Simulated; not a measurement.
Species: a nucleus of charge 104.2 with 102 electrons. Configuration: [Rn] 5f14 7s2.

Method: scalar-relativistic Kohn-Sham, PBEsol, spin-polarised, spherical densities, point nucleus; computed with a radial shooting solver on a logarithmic mesh with Libxc functionals.

Energy parts (eV):
part                       energy
total                 -1053420.27
kinetic                1330926.20
electron-nucleus      -2749859.99
Hartree                 381465.95
exchange-correlation    -15952.43

Orbitals (lengths in bohr, moments of r in powers of bohr):
| orbital | occ. | eigenvalue (eV) | <r^4> | <r^2> |
|---|---|---|---|---|
| 1s | 2 | -159092.5 | 9.627e-08 | 0.0001786 |
| 2s | 2 | -31307.14 | 0.00001232 | 0.002627 |
| 2p | 6 | -24543.98 | 0.00001326 | 0.002565 |
| 3s | 2 | -8221.940 | 0.0004353 | 0.01695 |
| 3p | 6 | -6398.434 | 0.0005893 | 0.01940 |
| 3d | 10 | -5138.075 | 0.0004655 | 0.01638 |
| 4s | 2 | -2258.646 | 0.008308 | 0.07636 |
| 4p | 6 | -1667.693 | 0.01262 | 0.09339 |
| 4d | 10 | -1187.429 | 0.01540 | 0.1007 |
| 4f | 14 | -714.9942 | 0.01493 | 0.09348 |
| 5s | 2 | -552.8073 | 0.1292 | 0.3047 |
| 5p | 6 | -360.9197 | 0.2279 | 0.4010 |
| 5d | 10 | -192.8892 | 0.4249 | 0.5335 |
| 6s | 2 | -100.3480 | 2.891 | 1.422 |
| 6p | 6 | -54.9763 | 7.824 | 2.295 |
| 5f | 14 | -39.8431 | 2.051 | 1.029 |
| 7s | 2 | -22.3530 | 102.4 | 8.460 |

The highest occupied level is 7s at -22.353 eV. Summed over all electrons, <r^2> = 59.65 bohr^2, which gives a Langevin (diamagnetic) susceptibility term of -47.2 x 10^-6 cm^3/mol.

The calculation behind this took 0.54 s (wall time) on one thread (processor not recorded).
